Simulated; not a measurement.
Consider the homolysis of the Ga–O bond: `C[O][Ga]([O]C)[O]C` → `C[O][Ga][O]C`• + `C[O]`•.

Gas-phase electronic energies from the program, PBE0-D4/def2-TZVP geometries. CBS: MP2 limit from def2 TZ/QZ plus the TZ coupled-cluster correction, frozen cores. Functionals use def2-TZVPP. Open shells (•) are unrestricted, without spin–orbit coupling. For Ga outer-core shells are correlated without core-valence functions, which leaves a few kJ/mol of doubt a bond. Scalar relativity is left out up to krypton. One conformer a species, not always the lowest.

CCSD(T)/CBS gives +410.9 kJ/mol.

Q: Another level gave +367.4 kJ/mol. Which?
A. PBE/def2-TZVPP
B. HF/def2-TZVPP
C. CCSD/def2-TZVPP
D. CAM-B3LYP/def2-TZVPP

A: D. CAM-B3LYP 367.4, PBE 347.9, HF/def2-TZVPP 263.7, CCSD/def2-TZVPP 388.8 kJ/mol.

Largest T1 diagnostic among the species: 0.019.

From BLYP to BHLYP (50 % exact exchange), in def2-TZVPP and without D4, ΔE moves by +22.1 kJ/mol. Leaving LDA and LC-ωPBE aside and taking each functional with its dispersion term where it has one, the values, not all of them listed here, spread over 45.4 kJ/mol, from revPBE-D4 to PBE-QIDH. LDA lies +69.7 kJ/mol from PBE without D4, its usual overbinding. The D4 term adds +14.3 kJ/mol with B3LYP and +8.1 kJ/mol with PBE0; it sums over pairs of atoms, weighted by their polarisabilities, and B3LYP, whose exchange is more repulsive, gets the larger term.

B3LYP here is the variant with VWN-RPA as its local correlation; programs differ in this.

CCSD(T)/CBS has its own doubt, a few kJ/mol and more with outer-core shells, so smaller differences from it don't rank the levels.

Wall-clock times of runs on species here (5 to 16 atoms): revPBE-D4/def2-TZVPP single point (3 runs), 2.9 to 6.5 s each on 2 threads, plus one NVIDIA H100 GPU for one of the runs; PBE0-D4/def2-TZVP vibrational analysis (3 runs), 23 s to 2.2 min each on 2 threads, plus one NVIDIA H100 GPU for 2 of the runs. The processor was AMD EPYC 7R13 (where recorded). Some hosts and some GPUs were shared, and the program was a development build.
